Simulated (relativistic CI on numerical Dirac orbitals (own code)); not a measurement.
# Slater and spin-orbit integrals, Hs LIV

Computed by Dirac-Coulomb-Breit CI, KLI orbitals optimised for each configuration, model QED, unscaled Slater integrals (own radial code, finite nucleus).

Slater integrals F^k, G^k are unscaled and averaged over j, outside the closed core [Ar] 3d10; ζ comes from projecting the Hamiltonian with its Breit term on Σ l·s of the shell.

- 4s2 4p6 4d10 4f9: F^2(4f,4f) = 431180, F^4(4f,4f) = 282600, F^6(4f,4f) = 207180, ζ(4f) = 76259 cm⁻¹; <r>(4f) = 0.2463, <r^2>(4f) = 0.06898 (bohr units).
- 4s2 4p6 4d9 4f10: ζ(4d) = 359570, F^2(4f,4f) = 430630, F^4(4f,4f) = 282220, F^6(4f,4f) = 206890, F^2(4d,4f) = 378950, F^4(4d,4f) = 245680, G^1(4d,4f) = 381110, G^3(4d,4f) = 264550, G^5(4d,4f) = 194870, ζ(4f) = 75839 cm⁻¹; <r>(4d) = 0.2651, <r^2>(4d) = 0.08057, <r>(4f) = 0.2466, <r^2>(4f) = 0.06913 (bohr units).
- 4s2 4p5 4d10 4f10: ζ(4p) = 3.4541e+06, F^2(4f,4f) = 430700, F^4(4f,4f) = 282260, F^6(4f,4f) = 206930, F^2(4p,4f) = 389810, G^2(4p,4f) = 309600, G^4(4p,4f) = 226670, ζ(4f) = 75690 cm⁻¹; <r>(4p) = 0.2579, <r^2>(4p) = 0.07594, <r>(4f) = 0.2465, <r^2>(4f) = 0.06911 (bohr units).

Averages of the first 8 configurations, taken without configuration mixing, which lowers the lowest level and can move excited configurations by several eV; other configurations of the list can lie among them:

```tsv
Configuration	Parity	States	Average energy above the lowest level (eV)
4s2 4p6 4d10 4f9	odd	2002	86.6
4s2 4p6 4d9 4f10	even	10010	587.5
4s2 4p5 4d10 4f10	odd	6006	1220.7
4s2 4p6 4d10 4f7 5s2	odd	3432	1107.1
4s 4p6 4d10 4f10	even	2002	1878.8
4p6 4d10 4f11	odd	364	3675.8
4p6 4d10 4f10 5s	even	2002	4179.7
4p6 4d10 4f9 5s2	odd	2002	4701.2
```

Time and hardware: the run behind this needed 1 s of wall time on one thread (processor not recorded).
